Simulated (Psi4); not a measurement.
Psi4 was given this input:
```
memory 2 GB

molecule mol {
1 1
  Cl   -1.434568   -0.160932    0.093734
  C    -0.003716    0.604369   -0.032752
  Cl    1.436495   -0.152516   -0.076748
  H    -0.010468    1.702395   -0.092255
}

set basis 3-21g
set reference rks

energy('b3lyp')
print_variables()
```

Task: What nuclear repulsion energy does B3LYP/3-21G in Psi4 give?

Result: 130.0347 Eh

Task: What is the computed number of basis functions (B3LYP/3-21G)?

Result: 37

Task: What total energy does B3LYP/3-21G give?

Result: -954.071487 Ha
